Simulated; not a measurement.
Ideal-gas functions of `OC(Cl)I` at 600 K and 1 bar, from a frequency run at PBE0-D4/def2-TZVP.

Molar mass 192.38 g/mol, point group C1 (symmetry number 1), electronic degeneracy 1, moments of inertia 81.869, 344.335, 414.159 u Å². Harmonic wavenumbers (cm⁻¹, unscaled): 190, 255, 387, 461, 561, 714, 1154, 1166, 1258, 1405, 3187, 3810.

Use S(trans) = R[1.5 ln M + 2.5 ln T − 1.1517]; rotational temperatures θ = 24.2544 K / I; S(rot) = R[ln(√π/σ · √(T³/θAθBθC)) + 1.5]; for each mode x = 1.438777 ν̃/T, S = R[x/(eˣ − 1) − ln(1 − e⁻ˣ)] and H = RT x/(eˣ − 1); 1 cm⁻¹ = 0.0119627 kJ/mol; R = 8.31446 J/(mol·K).

**Question.** By hand: the entropy, in J/(mol·K).

**Answer.** Translation 189.0. Rotation: θ = 0.2963, 0.0704, 0.0586 K, giving 124.9. Vibration, mode by mode: 14.92, 12.53, 9.23, 7.89, 6.45, 4.79, 2.08, 2.04, 1.71, 1.29, 0.03, 0.01, in all 63.0. Electronic 0.0. Sum 376.9 J/(mol·K).

**Question.** By hand: H − E and G − E in kJ/mol, counted from the electronic energy.

**Answer.** Zero-point energy ½ × 14548 × 0.0119627 = 87.0; thermal vibration 20.8; translation, rotation and pV give 4 RT = 20.0. H − E = 127.8 kJ/mol, and G − E = 127.8 − 600 × 376.9/1000 = -98.3 kJ/mol.

Vibration gives 17 % of the entropy. The sum counts one conformer and one mirror image; others add a mixing term.

Wall-clock times of runs on this molecule (6 atoms): PBE0-D4/def2-TZVP relaxation, 36 s; PBE0-D4/def2-TZVP vibrational analysis, 2 min. They ran on 2 threads of Arm Neoverse V1. The hosts were shared, so the times are rough. The program was a development build.
